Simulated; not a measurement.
Candidate structures and what became of them. Zn(Et)(OH), drawn as C[CH2][Zn][OH]. Multiplicity 1 throughout.

Atoms are numbered as in this geometry, which each start damages in one way:

```xyz
10

Zn     1.0461     0.6467     0.8967
C      0.3554    -0.6655    -0.4662
C     -0.9987    -0.2797    -1.0492
H      0.2617    -1.6218     0.0485
H      1.0632    -0.8088    -1.2785
H     -0.9467     0.6588    -1.5970
H     -1.7579    -0.1883    -0.2723
H     -1.3299    -1.0546    -1.7457
O      0.9046     1.3324     2.4868
H      1.4022     1.9808     2.9769
```
Charge 0, spin multiplicity 1.

A. positions of Zn1 and C3 exchanged
B. bond O9-H10 stretched by 0.9 A
C. all coordinates scaled by 1.25
D. all coordinates scaled by 0.88

Task: Which candidates end with the intended bonds (PBE0/def2-TZVP, restricted)?

Result: B, C, D. The others end as: A → complex of C2H4OZn + H2 (closest contact H···H 2.2 Å).

```tsv
	first stationary point	ΔE (kcal/mol)
A	minimum of the loosely bound pieces	63.2
B	minimum	0.0
C	minimum	0.0
D	minimum	0.0
```

ΔE is the electronic energy of the final structure above the lowest one found. Bonds are judged by distance (1.2 times the sum of covalent radii, 1.32 for bridging hydrogen, 1.5 where pieces are held stiffly; atoms across a flat four-ring of two O, N, S or halogen bridges, and doubly bridged s-block atoms, are not joined). These are local relaxations, not a global search.
A: Distances between the pieces and their soft modes are only loosely converged.
